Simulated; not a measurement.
CH$_{2}$O, triplet, at a GFN2-xTB geometry (a higher spin typed on purpose: for a closed-shell molecule this is an excited state).

The input:
Input:
```yaml
crystal:
  periodic: [false, false, false]
  atoms:
    - {symbol: C, position_ang: [-0.53139059, 0.09875113, 0.20377579]}
    - {symbol: O, position_ang: [0.67582481, -0.13093537, -0.13337683]}
    - {symbol: H, position_ang: [-1.28481427, -0.64171074, -0.11474272]}
    - {symbol: H, position_ang: [-0.93344069, 1.09668689, -0.04089743]}
basis:
  gaussian:
    orbitals: STO-3G
hamiltonian:
  xc: b3lyp
magnetization: {spin_polarized: true, initial_magnetization: 2}
```

Give the number of basis functions at the level B3LYP/STO-3G.

12

What <S^2> does B3LYP/STO-3G give?

2.001

What total energy does B3LYP/STO-3G give?

-112.8614 Eh
